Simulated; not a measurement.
The numbers below are computed, except where a source is named.
The astatine ion At+, 84 electrons, occupied as [Hg] 6p3 5f1 (not the ground configuration).

Level of theory: scalar-relativistic Kohn-Sham, PBEsol, spin-polarised, spherical densities, point nucleus; open shells are filled with parallel spins first (spin-orbit coupling, left out, can overturn this in heavy ions) (a radial shooting solver on a logarithmic mesh with Libxc functionals).

Energy parts (eV):
part                       energy
total                  -622083.08
kinetic                 711144.10
electron-nucleus      -1558259.73
Hartree                 236047.81
exchange-correlation    -11015.27

Orbitals (lengths in bohr, moments of r in powers of bohr; <r^-3> diverges for s and p1/2):
\begin{tabular}{lrrrr}
orbital & occ. & eigenvalue (eV) & <r^-3> & <1/r> \\ \hline
1s up & 1 & -95926.93 & - & 107.4 \\
1s down & 1 & -95926.86 & - & 107.4 \\
2s up & 1 & -17402.33 & - & 25.24 \\
2s down & 1 & -17402.30 & - & 25.24 \\
2p up & 3 & -14799.32 & 34180 & 21.86 \\
2p down & 3 & -14799.28 & 34180 & 21.86 \\
3s up & 1 & -4256.480 & - & 9.343 \\
3s down & 1 & -4256.439 & - & 9.343 \\
3p up & 3 & -3518.322 & 8039 & 8.371 \\
3p down & 3 & -3518.275 & 8039 & 8.371 \\
3d up & 5 & -2800.972 & 952.3 & 7.833 \\
3d down & 5 & -2800.930 & 952.3 & 7.833 \\
4s up & 1 & -1012.964 & - & 4.043 \\
4s down & 1 & -1012.898 & - & 4.043 \\
4p up & 3 & -771.2984 & 2019 & 3.612 \\
4p down & 3 & -771.2276 & 2019 & 3.612 \\
4d up & 5 & -502.6635 & 213.7 & 3.255 \\
4d down & 5 & -502.5845 & 213.7 & 3.255 \\
4f up & 7 & -208.7013 & 45.00 & 2.883 \\
4f down & 7 & -208.6133 & 45.01 & 2.883 \\
5s up & 1 & -200.6661 & - & 1.744 \\
5s down & 1 & -200.4794 & - & 1.744 \\
5p up & 3 & -130.9026 & 410.8 & 1.500 \\
5p down & 3 & -130.7051 & 411.1 & 1.500 \\
5d up & 5 & -53.7377 & 30.93 & 1.170 \\
5d down & 5 & -53.2771 & 31.36 & 1.178 \\
6s up & 1 & -33.2376 & - & 0.6786 \\
6s down & 1 & -31.1152 & - & 0.6909 \\
6p up & 3 & -19.3067 & 50.41 & 0.5347 \\
6p down & 0 & -16.7962 & 51.48 & 0.5362 \\
5f up & 1 & -2.5576 & 0.1110 & 0.2028 \\
\end{tabular}

The highest occupied level is 5f up at -2.558 eV. The configuration is held as typed, so some empty levels lie below it. Spin moment in Bohr magnetons: 4. Summed over all electrons, <r^2> = 107.7 bohr^2, which gives a Langevin (diamagnetic) susceptibility term of -85.3 x 10^-6 cm^3/mol.

Time and hardware: the calculation behind this took 0.36 s on one thread (processor not recorded).
